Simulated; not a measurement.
The numbers below are computed, except where a source is named.
Ga IV, configuration [Ar] 3d9 4d1 (not the ground configuration). Code: a radial shooting solver on a logarithmic mesh with Libxc functionals. Model: Dirac Kohn-Sham, PBEsol, spin-unpolarised, spherical densities, point nucleus; open shells fill j = l - 1/2 first.

Radial electron density D(r) = 4 pi r^2 rho(r):

r (bohr),D(r) (e/bohr)
0.006479,7.939
0.007423,9.760
0.008505,11.90
0.009822,14.52
0.01125,17.33
0.01289,20.41
0.01489,23.90
0.01706,27.28
0.01954,30.55
0.02239,33.51
0.02586,36.02
0.02963,37.55
0.03394,38.10
0.0392,37.54
0.04491,36.07
0.05145,34.06
0.05895,32.07
0.06808,30.72
0.07799,30.81
0.08936,32.52
0.1032,35.87
0.1182,39.64
0.1355,42.73
0.1552,43.84
0.1792,41.94
0.2053,37.36
0.2352,31.26
0.2717,25.21
0.3113,21.70
0.3566,21.11
0.4086,22.83
0.4718,25.31
0.5406,26.38
0.6193,25.14
0.7153,21.41
0.8195,16.56
0.9388,11.61
1.076,7.403
1.242,4.187
1.423,2.278
1.63,1.214
1.883,0.6851
2.157,0.4988
2.472,0.4444
2.832,0.4134
3.27,0.3483
3.747,0.2528
4.293,0.1524
4.957,0.07150
5.68,0.02774
6.507,0.008281
7.455,0.001829
8.61,0.0002549

D(r) has 3 maxima, at r = 0.0339, 0.154, 0.541 bohr, and minima at 0.0726, 0.343 bohr, inside which lie 2.11, 10.95 electrons.

Time and hardware: the run behind this took 0.11 s (wall time) on one thread of AMD EPYC 7R43. The host was shared with other jobs.
